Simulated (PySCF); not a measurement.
Spectrum to structure. Theory: PySCF, TDDFT wB97X-D/def2-SVPD, vertical, gas phase, core orbitals frozen in the response. Geometries: GFN2-xTB, one conformer each.

```json
{"state": "S1", "ν̃ (cm⁻¹)": "36550", "f": "0.0033", "main configurations (H = HOMO, L = LUMO)": "H-1→L (84%)"}
{"state": "S2", "ν̃ (cm⁻¹)": "37770", "f": "0.038", "main configurations (H = HOMO, L = LUMO)": "H→L+1 (76%), H→L (12%)"}
{"state": "S3", "ν̃ (cm⁻¹)": "37950", "f": "0.261", "main configurations (H = HOMO, L = LUMO)": "H→L (79%), H→L+1 (12%)"}
{"state": "S4", "ν̃ (cm⁻¹)": "40840", "f": "0.0010", "main configurations (H = HOMO, L = LUMO)": "H-2→L (87%)"}
{"state": "S5", "ν̃ (cm⁻¹)": "46180", "f": "0.0019", "main configurations (H = HOMO, L = LUMO)": "H→L+3 (66%), H→L+2 (24%)"}
{"state": "S6", "ν̃ (cm⁻¹)": "49760", "f": "0.064", "main configurations (H = HOMO, L = LUMO)": "H-1→L+1 (45%), H-3→L (32%)"}
{"state": "S7", "ν̃ (cm⁻¹)": "53110", "f": "0.393", "main configurations (H = HOMO, L = LUMO)": "H→L+2 (30%), H-1→L+1 (18%), H→L+3 (10%)"}
{"state": "S8", "ν̃ (cm⁻¹)": "54130", "f": "0.373", "main configurations (H = HOMO, L = LUMO)": "H-2→L+1 (37%), H→L+2 (24%), H-1→L+1 (9%)"}
```

Triplets computed (Tamm–Dancoff): 2.79, 4.06, 4.37 eV.

**Question.** Which candidate is it?
A. `C#CP=C=C(C)[SiH3]`
B. `C[C@@H]1[SiH2]C[C@@H]1F`
C. `F[SiH]1CCCC1`
D. `C=C(C)[SiH2]CF`
E. `C[Si@H]1C[C@H](F)C1`

**Answer.** A. Its S1, at 4.53 eV, is the lowest among the candidates; the nearest of the others has S1 at 6.87 eV. S1 is HOMO-1→LUMO (84%). Löwdin shares by element: HOMO carbon 55% or more, phosphorus 27% (atoms not listed hold the other 18%); LUMO carbon 48% or more, phosphorus 30% (atoms not listed hold the other 22%). At the same level the other candidates give, for their lowest levels:
- `C[Si@H]1C[C@H](F)C1`: 7.70 eV (f 0.010); 7.82 eV (f 0.118); 7.90 eV (f 0.011); 8.10 eV (f 0.043); 8.15 eV (f 0.029); T1 6.99 eV; HOMO -9.90, LUMO 2.16 eV
- `C[C@@H]1[SiH2]C[C@@H]1F`: 7.18 eV (f 0.061); 7.57 eV (f 0.050); 7.67 eV (f 0.023); 7.80 eV (f 0.017); 8.19 eV (f 0.007); T1 6.42 eV; HOMO -9.71, LUMO 1.84 eV
- `C=C(C)[SiH2]CF`: 6.87 eV (f 0.023); 7.04 eV (f 0.394); 7.45 eV (f 0.014); 7.81 eV (f 0.019); 7.97 eV (f 0.022); T1 4.39 eV; HOMO -9.42, LUMO 1.54 eV
- `F[SiH]1CCCC1`: 7.50 eV (f 0.005); 8.18 eV (f 0.004); 8.20 eV (f 0.010); 8.52 eV (f 0.058); 8.81 eV (f 0.067); T1 7.17 eV; HOMO -10.00, LUMO 2.21 eV

Run times: 5 timed runs behind this (TDDFT wB97X-D/def2-SVPD; inputs of 14 to 15 atoms) needed 32 to 73 s of wall time each (median 38 s), on one thread of various Arm Neoverse processors. The hosts were shared with other jobs, which can slow a run.
